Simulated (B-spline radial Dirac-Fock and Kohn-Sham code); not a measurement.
## Magnetic form factor of the 4f shell of Lr⁵²⁺

System: the Lr⁵²⁺ ion, configuration 1s2 2s2 2p6 3s2 3p6 3d10 4s2 4p6 4d10 4f5.

Model: Dirac-Fock densities. Program: a B-spline atomic structure program. ⟨j_K⟩ is the integral of the 4f radial density with the spherical Bessel function j_K(4πsr), s = sin θ/λ.

Hund's rules give S = 5/2, L = 5, J = 5/2 for 4f5, so g = 0.286, and the dipole approximation is F = ⟨j0⟩ + C₂⟨j2⟩ with C₂ = (2 − g)/g = 6.000.

| s (Å⁻¹) | ⟨j0⟩ | ⟨j2⟩ | ⟨j4⟩ | ⟨j6⟩ | F (dipole) |
| --- | --- | --- | --- | --- | --- |
| 0 | 1.0000 | 0.0000 | 0.0000 | 0.0000 | 1.0000 |
| 0.08 | 0.9965 | 0.0014 | 0.0000 | 0.0000 | 1.0049 |
| 0.1 | 0.9945 | 0.0022 | 0.0000 | 0.0000 | 1.0077 |
| 0.12 | 0.9921 | 0.0032 | 0.0000 | 0.0000 | 1.0111 |
| 0.15 | 0.9876 | 0.0049 | 0.0000 | 0.0000 | 1.0173 |
| 0.18 | 0.9822 | 0.0071 | 0.0000 | 0.0000 | 1.0248 |
| 0.22 | 0.9735 | 0.0105 | 0.0000 | 0.0000 | 1.0367 |
| 0.27 | 0.9604 | 0.0157 | 0.0001 | 0.0000 | 1.0547 |
| 0.32 | 0.9448 | 0.0218 | 0.0002 | 0.0000 | 1.0758 |
| 0.39 | 0.9190 | 0.0318 | 0.0004 | 0.0000 | 1.1101 |
| 0.48 | 0.8798 | 0.0469 | 0.0009 | 0.0000 | 1.1609 |
| 0.58 | 0.8291 | 0.0658 | 0.0019 | 0.0000 | 1.2238 |
| 0.71 | 0.7545 | 0.0927 | 0.0039 | 0.0001 | 1.3107 |
| 0.87 | 0.6536 | 0.1270 | 0.0082 | 0.0003 | 1.4155 |
| 1.05 | 0.5353 | 0.1634 | 0.0155 | 0.0009 | 1.5160 |
| 1.28 | 0.3890 | 0.2012 | 0.0287 | 0.0025 | 1.5964 |
| 1.56 | 0.2341 | 0.2279 | 0.0495 | 0.0064 | 1.6014 |

Radial moments of the shell: ⟨r²⟩ = 0.07515, ⟨r⁴⟩ = 0.008897, ⟨r⁶⟩ = 0.001529 in powers of bohr.

Values without a named source are computed, but for edge energies of neutral atoms, which are taken from tables.
